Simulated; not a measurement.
Results of a calculation; reference values are marked as such.
Species: the lithium ion Li+. Configuration: [He].

Level of theory: scalar-relativistic Kohn-Sham, PBE, spin-polarised, spherical densities, point nucleus (a radial shooting solver on a logarithmic mesh with Libxc functionals).

Energy parts (eV):
part                    energy
total                 -197.488
kinetic                196.400
electron-nucleus      -437.909
Hartree                 89.229
exchange-correlation   -45.208

Orbitals (lengths in bohr, moments of r in powers of bohr; <r^-3> diverges for s and p1/2):
orbital,occ.,eigenvalue (eV),<r^4>,<r^-3>
1s,2,-60.4146,0.5796,-

The highest occupied level is 1s at -60.415 eV. For comparison, the ionisation energy in NIST's Atomic Spectra Database is 75.640 eV (theoretical). In exact Kohn-Sham theory the highest level is minus the ionisation energy, but local and semilocal functionals leave it too shallow, through self-interaction and a potential that decays too fast; potentials with the right tail come closer. Summed over all electrons, <r^2> = 0.9195 bohr^2, which gives a Langevin (diamagnetic) susceptibility term of -0.728 x 10^-6 cm^3/mol. The density falls to 0.001 e/bohr^3 at r = 1.86 bohr.

Cost: the calculation behind this needed 0.06 s on one thread (processor not recorded).
